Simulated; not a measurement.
`CC[N](C)[Hf]([OH])([OH])[OH]` and `CC[N](C)[Hf]([OH])([OH])[N](C)CC` differ in one atom or group.

PBE0-D4/def2-TZVP geometries, multiplicity 1. Each molecule was computed in one conformer, which needn't be the lowest.

Elements past krypton have def2 core potentials.

```tsv
property	`CC[N](C)[Hf]([OH])([OH])[OH]`
HOMO–LUMO gap (PBE0/def2-TZVPP) / eV	6.12
HOMO energy (PBE/def2-TZVPP) / eV	-4.77
LUMO energy (B3LYP/def2-TZVPP) / eV	-0.22
LUMO energy (PBE0/def2-TZVPP) / eV	0.09
HOMO–LUMO gap (ωB97M-V/def2-TZVPP) / eV	9.50
HOMO–LUMO gap (PBE/def2-TZVPP) / eV	4.15
```

Q: What does the change do to each property? (Estimate.)

A: Computed: 
| property | `CC[N](C)[Hf]([OH])([OH])[N](C)CC` | shift |
| --- | --- | --- |
| HOMO–LUMO gap (PBE0/def2-TZVPP) / eV | 5.97 | -0.15 |
| HOMO energy (PBE/def2-TZVPP) / eV | -4.56 | 0.21 |
| LUMO energy (B3LYP/def2-TZVPP) / eV | -0.10 | 0.12 |
| LUMO energy (PBE0/def2-TZVPP) / eV | 0.18 | 0.09 |
| HOMO–LUMO gap (ωB97M-V/def2-TZVPP) / eV | 9.32 | -0.18 |
| HOMO–LUMO gap (PBE/def2-TZVPP) / eV | 4.02 | -0.13 |

With PBE0 the HOMO rises by 0.24 eV and the LUMO rises by 0.09 eV, so the gap narrows by about 0.15 eV. PBE moves the HOMO by 0.21 eV and ωB97M-V by 0.24 eV.

B3LYP here is the variant with VWN-RPA as its local correlation; programs differ in this.

Positive LUMOs are unbound, so they and the gaps depend on the basis.

Wall-clock times of runs on species here (19 to 29 atoms): PBE0-D4/def2-TZVPP single point (2 runs), 3.4 to 4.8 s each; B97M-V/def2-TZVPP single point (2 runs), 4.5 to 6.5 s each; wB97M-V/def2-TZVPP single point (2 runs), 6 to 7.5 s each; PBE0-D4/def2-TZVP relaxation (2 runs), 52 to 71 s each. They ran on one NVIDIA H100 GPU, with 4 to 11 threads of AMD EPYC 7R13. The hosts and some GPUs were shared with other jobs. The program was a development build.
